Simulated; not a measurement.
Reactions of ClFH$_{4}$OSSi$_{2}$, SMILES `O[SiH](F)S[SiH2]Cl`.

Calculated with an electronic-structure code (gas phase, PBE0-D4/def2-TZVP geometries, no zero-point term in ΔE). CBS: MP2 limit from def2 TZ/QZ plus the TZ coupled-cluster correction, frozen cores. This one scheme is used for every species. Functionals use def2-TZVPP. B3LYP here is the variant with VWN-RPA as its local correlation; programs differ in this. For Ge outer-core shells are correlated without core-valence functions, which leaves a few kJ/mol of doubt a bond. Scalar relativity is left out up to krypton. Each species was taken in one conformer, which may not be the lowest.

| reaction | B3LYP-D4 (kcal/mol) | B2PLYP (kcal/mol) | r2SCAN-D4 (kcal/mol) | CCSD/CBS(def2) (kcal/mol) | CCSD(T)/CBS(def2) (kcal/mol) |
| --- | --- | --- | --- | --- | --- |
| `O[SiH](F)S[SiH2]Cl` + `O[SiH2]C[SiH](O)O` → `O[SiH](O)C[SiH](O)F` + `O[SiH2]S[SiH2]Cl` | -5.7 | -5.4 | -6.0 | -5.5 | -5.7 |
| `O[SiH](F)S[SiH2]Cl` + `CO[SiH](F)S` → `CO[SiH](F)S[SiH2]Cl` + `O[SiH](F)S` | -0.7 | -0.7 | -0.8 | -0.8 | -0.8 |
| `O[SiH](F)S[SiH2]Cl` + `[AlH2][SiH2]Cl` → `O[SiH](F)[AlH2]` + `Cl[SiH2]S[SiH2]Cl` | 4.8 | 5.1 | 6.2 | 5.0 | 4.9 |
| `O[SiH](F)S[SiH2]Cl` + `O[SiH2]N[Si](O)(F)F` → `O[SiH](F)N[Si](O)(F)F` + `O[SiH2]S[SiH2]Cl` | -2.9 | -3.1 | -3.4 | -3.3 | -3.3 |
| `O[SiH](F)S[SiH2]Cl` + `C=C=N` → `C=C=N[SiH2]Cl` + `O[SiH](F)S` | -1.4 | -2.8 | -0.5 | -1.4 | -0.8 |
| `O[SiH](F)S[SiH2]Cl` + `CBO` → `CBO[SiH](O)F` + `S[SiH2]Cl` | -9.8 | -11.4 | -8.9 | -11.2 | -10.0 |
| `O[SiH](F)S[SiH2]Cl` + `C[NH][GeH3]` → `C[N]([GeH3])[SiH](O)F` + `S[SiH2]Cl` | -3.5 | -4.1 | -2.5 | -4.3 | -3.9 |
| `O[SiH](F)S[SiH2]Cl` + CH₃OH → `OC[SiH2]Cl` + `O[SiH](F)S` | 18.5 | 17.7 | 18.5 | 18.4 | 18.7 |
| `O[SiH](F)S[SiH2]Cl` + `OC(F)[SiH](F)F` → `O[C@@H](F)[Si@H](O)F` + `F[SiH](F)S[SiH2]Cl` | 0.6 | 0.6 | 0.1 | 0.8 | 0.6 |
| `O[SiH](F)S[SiH2]Cl` + `F[SiH](F)[S][GeH3]` → `F[SiH](F)S[SiH2]Cl` + `O[SiH](F)[S][GeH3]` | 1.4 | 1.3 | 1.4 | 1.3 | 1.3 |

Largest T1 diagnostic: 0.015, for `C=C=N`.

Wall-clock times of runs on species here (6 to 14 atoms): PBE0-D4/def2-TZVPP single point (26 runs), 0.6 to 12 s each on 2 to 4 threads, plus one NVIDIA H100 GPU for 7 of the runs; PBE0-D4/def2-TZVP vibrational analysis (13 runs), 15 s to 2.8 min each on 2 to 4 threads. They ran on various AMD EPYC, Arm Neoverse and Intel Xeon processors (where recorded). Some hosts and some GPUs were shared, so the times are rough. The program was a development build.
